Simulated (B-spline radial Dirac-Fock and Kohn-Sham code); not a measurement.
## Atomic francium: differential elastic cross section for electrons at 791 eV

Model: relativistic (Dirac) partial waves in the static field of the Dirac-Fock atom with Furness-McCarthy exchange, without polarisation or absorption potentials. Program: a B-spline atomic structure program.

Input file task.json (cfg lists n, l and occupation; rrms is the nuclear radius in fm):

```json
{"items": [{
  "Z": 87,
  "q": 0,
  "cfg": [[1, 0, 2], [2, 0, 2], [2, 1, 6], [3, 0, 2], [3, 1, 6], [3, 2, 10], [4, 0, 2], [4, 1, 6], [4, 2, 10], [4, 3, 14], [5, 0, 2], [5, 1, 6], [5, 2, 10], [6, 0, 2], [6, 1, 6], [7, 0, 1]],
  "A": 223,
  "rrms": 5.6951,
  "do": "elastic",
  "energies": [[791.0, 0]],
  "theta": [0, 10, 20, 30, 40, 50, 60, 70, 80, 90, 100, 110, 120, 130, 140, 150, 160, 170, 180]
}]}
```

Command: `python xray2_run.py task.json out`

```
θ (°)  dσ/dΩ (Å²/sr)  Sherman function
    0            116             0.000
   10           7.81            -0.001
   20           1.02            -0.013
   30          0.306             0.006
   40          0.203             0.064
   50          0.119             0.064
   60         0.0288            -0.118
   70         0.0311            -0.174
   80         0.0861             0.029
   90         0.0809             0.112
  100         0.0201             0.276
  110         0.0105            -0.480
  120         0.0781            -0.166
  130          0.120            -0.106
  140         0.0662            -0.102
  150        0.00425            -0.334
  160         0.0623             0.008
  170          0.217             0.002
  180          0.302             0.000
```

Q: What integrated cross sections go with this distribution?

A: The total elastic cross section is 4.50 Å², the first transport cross section 0.879 Å² and the second, weighted with (3/2) sin²θ, 0.971 Å². The mean deflection is ⟨1 − cos θ⟩ = 0.195, and 8.1 % of the collisions scatter beyond 90°.

On this grid of angles the cross section has minima near 60°, 110°, 150°, from interference among the few low partial waves with large phase shifts.

Values without a named source are computed, but for edge energies of neutral atoms, which are taken from tables.
